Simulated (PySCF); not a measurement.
Method: PBE0-D3(BJ)/def2-TZVP (PySCF 2.14.0). All species are isolated molecules in the gas phase. Delta-SCF ions had no search for a lower state. Excitations are Tamm–Dancoff values on a coarser integration grid. The basis has no diffuse functions, so Rydberg states are missing or too high.

Reference species (SMILES): `[SiH3][Si@@H]1C[SiH2]1` (neutral, multiplicity 1).

* **vertical ionisation energy (Delta-SCF)**: 8.47 eV
* **HOMO–LUMO gap**: 6.18 eV
* **S1 excitation (TDA)**: 5.24 eV

After one change: the vertical ionisation energy (Delta-SCF) is nearly the same; the HOMO–LUMO gap decreases by 0.51 eV; the S1 excitation (TDA) drops by 0.94 eV.

Question: What was changed between the two runs? The new species is one of these.
(A) `C[SiH]1[SiH2][SiH2]1`
(B) `C1[SiH2][SiH2][SiH2]1`
(C) `C[SiH2][SiH]=[SiH2]` (C–Si–Si–Si torsion 105°)
(D) `[SiH2]=C[SiH2][SiH3]` (Si–C–Si–Si torsion 0°)

Answer: A, `C[SiH]1[SiH2][SiH2]1`
